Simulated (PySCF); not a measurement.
NICS in one family of compounds.

NICS = −σ at a ghost point: NICS(0) at the centroid of the ring atoms, NICS(1) 1 Å to either side along the normal of their mean plane, zz for the tensor component along that normal. Level: GIAO PBE0/pcSseg-1 (PySCF, non-relativistic, gas phase) on the GFN2-xTB geometries, one conformer each. Atom numbers follow the mapped SMILES.

**Question.** Order these rings by mean NICS(1)zz, lowest (most negative) first (ppm).
A. ring N8–C9–C10–N11–N12 in `[CH3:1][c:2]1[cH:3][cH:4][cH:5][cH:6][c:7]1-[n:8]1[cH:9][cH:10][n:11][n:12]1`
B. ring N5–C6–C7–N8–N9 in `[CH3:1][CH:2]([CH3:3])[CH2:4][n:5]1[cH:6][cH:7][n:8][n:9]1`
C. ring N8–C9–C10–N11–N12 in `[F:1][c:2]1[cH:3][cH:4][cH:5][cH:6][c:7]1-[n:8]1[cH:9][cH:10][n:11][n:12]1`
D. ring N4–C5–C6–N7–N8 in `[CH3:1][SiH:2]([CH3:3])[n:4]1[cH:5][cH:6][n:7][n:8]1`

**Answer.** D (-35.2), B (-34.0), A (-32.0), C (-30.1).

```
           SMILES                                                 ring  NICS(0)  NICS(1)  NICS(1)zz  HOMA  rms pucker (Å)  ring atoms with four or more neighbours
 C[SiH](C)n1ccnn1  5-membered ring with 3 N; formal bonds all aromatic    -13.1    -13.7      -35.2  0.92            0.00                                        0
    CC(C)Cn1ccnn1  5-membered ring with 3 N; formal bonds all aromatic    -13.2    -13.2      -34.0  0.95            0.00                                        0
Cc1ccccc1-n1ccnn1  5-membered ring with 3 N; formal bonds all aromatic    -12.1    -12.4      -32.0  0.93            0.00                                        0
Fc1ccccc1-n1ccnn1  5-membered ring with 3 N; formal bonds all aromatic    -11.3    -12.1      -30.1  0.90            0.00                                        0
```

NICS(0) gives another order. The isotropic NICS(1) gives the same order. HOMA uses Krygowski's 1993 parameters. NICS(1) and NICS(1)zz are means over the two faces.

Timing: 4 timed runs behind this (PBE0/pcSseg-1 NMR shielding; inputs of 17 to 21 atoms) took 30 s to 5.7 min of wall time each, on one thread of Arm Neoverse V2 or Intel Xeon at 2.5 GHz (where recorded). Some machines were shared, so the times are rough.
